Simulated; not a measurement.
Reactions of C3H6OSi (`C=C1OC1[SiH3]`).

Isolated molecules relaxed with PBE0-D4/def2-TZVP; ΔE leaves out vibrations. CCSD(T)/CBS adds triple-zeta CCSD(T) − MP2 to the extrapolated MP2 energy (def2 sets, frozen cores). This one scheme is used for every species, atoms too. For atomizations the MP2-based limit and the directly extrapolated one differ by several kJ/mol either way, and by 10 to 25 for some Ge, Se and Sn compounds, so smaller differences from it don't rank the levels. Open shells (•) are unrestricted, without spin–orbit coupling. Spin–orbit coupling would lower the free atoms: a little for C, O, Si. def2 core potentials past Kr. Bonds to Sn are less sure, by a few kJ/mol each and by 10 to 20 or more in all where they break to atoms, as the def2 sets lack core-valence functions. One conformer a species, not always the lowest.

Question: Order these by ΔE at CCSD(T)/CBS, lowest first. (Best estimate.)
A. `C=C1OC1[SiH3]` + `C=C[SiH2]S` → `C=C[SiH2]S[SiH3]` + `C=C1CO1`
B. `C=C1OC1[SiH3]` → `C=C1[SiH2]C1O`
C. `C=C1OC1[SiH3]` + `[NH2][Sn][OH]` → `[NH2][Sn][O][SiH3]` + `C=C1CO1`
D. `C=C1OC1[SiH3]` + `CN[SiH2]F` → `CN([SiH3])[SiH2]F` + `C=C1CO1`
E. `C=C1OC1[SiH3]` → `C=C1CO1` + `[SiH2]`
F. `C=C1OC1[SiH3]` → `[SiH3]C1=CCO1`
G. `C=C1OC1[SiH3]` → 3 C• + 6 H• + O• + Si•
H. `C=C1OC1[SiH3]` → `CC1[SiH2]C1=O`

Answer: C (-117.7 kJ/mol), A (-71.4 kJ/mol), D (-58.0 kJ/mol), H (-35.2 kJ/mol), F (-22.6 kJ/mol), B (+75.0 kJ/mol), E (+228.9 kJ/mol), G (+4198.7 kJ/mol).

Largest T1 diagnostic: 0.023, for `C=C1[SiH2]C1O`.

Wall-clock times of runs on species here (3 to 13 atoms): PBE0-D4/def2-TZVP relaxation (12 runs), 1.3 to 60 s each; PBE0-D4/def2-TZVP vibrational analysis (8 runs), 0.9 s to 3.6 min each. They ran on 2 to 4 threads of various AMD EPYC, Arm Neoverse and Intel Xeon processors (where recorded). Some hosts were shared with other jobs. The program was a development build.
